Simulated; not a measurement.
Reaction (isomerisation): `[NH2][Al]([Cl])[CH2][SiH3]` → `[NH2][AlH][CH2][SiH2]Cl`

Gas-phase electronic energies from the program, PBE0-D4/def2-TZVP geometries. CBS: MP2 limit from def2 TZ/QZ plus the TZ coupled-cluster correction, frozen cores. Functionals use def2-TZVPP. B3LYP here is the variant with VWN-RPA as its local correlation; programs differ in this. One conformer a species, not always the lowest.

```json
{"level": "B3LYP-D4", "ΔE (kJ/mol)": "63.2", "difference from CCSD(T)/CBS": "-1.6"}
{"level": "r2SCAN", "ΔE (kJ/mol)": "66.6", "difference from CCSD(T)/CBS": "1.8"}
{"level": "PBE0", "ΔE (kJ/mol)": "65.0", "difference from CCSD(T)/CBS": "0.2"}
{"level": "B3LYP", "ΔE (kJ/mol)": "67.0", "difference from CCSD(T)/CBS": "2.2"}
{"level": "MP2/def2-TZVPP", "ΔE (kJ/mol)": "65.8", "difference from CCSD(T)/CBS": "1.0"}
{"level": "SCS-MP2/def2-TZVPP", "ΔE (kJ/mol)": "66.2", "difference from CCSD(T)/CBS": "1.4"}
{"level": "CCSD/def2-TZVPP", "ΔE (kJ/mol)": "68.0", "difference from CCSD(T)/CBS": "3.2"}
{"level": "SCS-MP2/def2-QZVPP", "ΔE (kJ/mol)": "65.2", "difference from CCSD(T)/CBS": "0.4"}
{"level": "HF/CBS(def2)", "ΔE (kJ/mol)": "71.5", "difference from CCSD(T)/CBS": "6.7"}
{"level": "MP2/CBS(def2)", "ΔE (kJ/mol)": "63.8", "difference from CCSD(T)/CBS": "-1.0"}
{"level": "CCSD(T)/CBS", "ΔE (kJ/mol)": "64.8", "difference from CCSD(T)/CBS": "0"}
```

Largest T1 diagnostic among the species: 0.010.

In def2-TZVPP, CCSD(T) changes the Hartree–Fock value by −5.1 kJ/mol (the triples alone add −1.1 kJ/mol) and MP2 changes it by −6.2 kJ/mol. The D4 term adds −3.7 kJ/mol with B3LYP and −1.9 kJ/mol with PBE0; it sums over pairs of atoms, weighted by their polarisabilities, and B3LYP, whose exchange is more repulsive, gets the larger term.

CCSD(T)/CBS has its own doubt, a few kJ/mol and more with outer-core shells, so smaller differences from it don't rank the levels.

Wall times of runs on species here (12 atoms): PBE0-D4/def2-TZVPP single point (2 runs), 3.1 to 4.8 s each; B3LYP-D4/def2-TZVPP single point (2 runs), 5.5 to 8 s each; MP2/def2-QZVPP single point (2 runs), 23 to 36 s each; PBE0-D4/def2-TZVP relaxation (2 runs), 37 to 61 s each; CCSD(T)/def2-TZVPP single point (2 runs), 2 to 4.2 min each. They ran on 4 threads of Arm Neoverse V1 or Intel Xeon Platinum 8488C. The hosts were shared, so the times are rough. The program was a development build.
